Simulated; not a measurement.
The numbers below are computed, except where a source is named.
The nobelium ion No61+, configuration [Kr] 4d5. Code: a radial shooting solver on a logarithmic mesh with Libxc functionals. Model: Dirac Kohn-Sham, BLYP, spin-unpolarised, spherical densities, finite nucleus; open shells fill j = l - 1/2 first; Fermi nuclear charge, rms radius 5.9 fm (estimated from 0.836 A^(1/3) + 0.57 fm).

Spin-orbit splittings of the eigenvalues, e(l+1/2) - e(l-1/2), with zeta = 2 splitting/(2l+1) and mean radii in bohr:

2p: occ. 6; splitting (eV) 6493; zeta (eV) 4329; <r> j=l-1/2 0.03802; <r> j=l+1/2 0.04969
3p: occ. 6; splitting (eV) 1575; zeta (eV) 1050; <r> j=l-1/2 0.1156; <r> j=l+1/2 0.1355
3d: occ. 10; splitting (eV) 300.4; zeta (eV) 120.2; <r> j=l-1/2 0.1160; <r> j=l+1/2 0.1217
4p: occ. 6; splitting (eV) 523.9; zeta (eV) 349.3; <r> j=l-1/2 0.2461; <r> j=l+1/2 0.2757
4d: occ. 5; splitting (eV) 101.0; zeta (eV) 40.40; <r> j=l-1/2 0.2625; <r> j=l+1/2 0.2703

Timing: the calculation behind this took 0.1 s of wall time on one thread (processor not recorded).
